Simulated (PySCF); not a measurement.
The group X on acetyl-X is varied. Gas-phase values, no solvent. One relaxed conformer stands for each flexible species; it need not be the lowest. Strings in code marks are SMILES.

The LUMO from two functionals at the same geometries (B3LYP-D3(BJ)/def2-TZVP), both in PySCF: PBE-D3(BJ)/def2-TZVP and TPSSh-D3(BJ)/def2-TZVP. 

| species | PBE-D3(BJ)/def2-TZVP (eV) | TPSSh-D3(BJ)/def2-TZVP (eV) |
|---|---|---|
| X = formyl (`CC(=O)C=O` (O–C–C–O torsion 180°)) | -3.85 | -3.26 |
| X = mercapto (`CC(=O)S` (O–C–S–H torsion 0°)) | -1.76 | -1.19 |
| X = boryl (`BC(C)=O`) | -2.19 | -1.54 |
| X = germyl (`C[C](=O)[GeH3]`) | -2.21 | -1.59 |
| X = isocyano (`[C-]#[N+]C(C)=O`) | -3.22 | -2.63 |
| X = siloxy (`CC(=O)O[SiH3]` (O–C–O–Si torsion 0°)) | -1.22 | -0.61 |

Over these rows, drawn at random from the members with no instability flagged (it was tested for open shells, ions and some series alone), PBE minus TPSSh-D3(BJ): mean -0.60 eV, from -0.65 eV to -0.57 eV.
